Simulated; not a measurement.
The nobelium ion No+, configuration [Xe] 4f14 5d10 5f14 6s1 6p6 7s1 7p1 (not the ground configuration). Calculated with a radial shooting solver on a logarithmic mesh with Libxc functionals: Dirac Kohn-Sham, PBE, spin-unpolarised, spherical densities, finite nucleus; open shells fill j = l - 1/2 first; Fermi nuclear charge, rms radius 5.9 fm (estimated from 0.836 A^(1/3) + 0.57 fm).

X-ray form factor f0, the Fourier transform of the density (f0(0) = 101):

sin(theta)/lambda (1/angstrom)  f0 (electrons)
0.05                                    99.661
0.1                                     96.312
0.15                                    92.036
0.2                                     87.407
0.25                                    82.658
0.3                                     77.958
0.4                                     69.267
0.5                                     61.933
0.6                                     55.901
0.8                                     46.728
1                                       40.100
1.25                                    33.881
1.5                                     28.887
2                                       21.152

Timing: the calculation behind this took 0.31 s of wall time on one thread (processor not recorded).
